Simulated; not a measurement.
Reactions of C2H3Cl2FSi2 (`F[SiH](Cl)C#C[SiH2]Cl`).

Calculated with an electronic-structure code (gas phase, PBE0-D4/def2-TZVP geometries, no zero-point term in ΔE). CCSD(T)/CBS adds triple-zeta CCSD(T) − MP2 to the extrapolated MP2 energy (def2 sets, frozen cores). This one scheme is used for every species. Functionals use def2-TZVPP. Each species was taken in one conformer, which may not be the lowest.

```
                                                                              reaction  CCSD(T)/CBS(def2) (kJ/mol)
                                 `F[SiH](Cl)C#C[SiH2]Cl` → `C#C[SiH](F)Cl` + `[SiH]Cl`                           ?
                            `F[SiH](Cl)C#C[SiH2]Cl` + H₂ → `Cl[SiH2]C#C[SiH2]Cl` + H–F                         120
`F[SiH](Cl)C#C[SiH2]Cl` + `F[SiH2][SiH3]` → `F[SiH]([SiH3])[SiH2]Cl` + `C#C[SiH](F)Cl`                          38
     `F[SiH](Cl)C#C[SiH2]Cl` + `CO[SiH](F)S` → `CO[SiH](F)S[SiH2]Cl` + `C#C[SiH](F)Cl`                         -36
```

**Question.** Fill in the missing values. (Estimate.)

**Answer.** Computed: `F[SiH](Cl)C#C[SiH2]Cl` → `C#C[SiH](F)Cl` + `[SiH]Cl`: +230.2 kJ/mol.

Largest T1 diagnostic: 0.013, for `[SiH]Cl`.

Wall-clock times of runs on species here: PBE0-D4/def2-TZVP vibrational analysis (8 runs), 0.15 s to 4 min each. They ran on 2 to 4 threads of Intel Xeon at 2.8 GHz (where recorded), plus one NVIDIA H100 GPU for one of the runs. Some shared hosts and GPUs; development build.
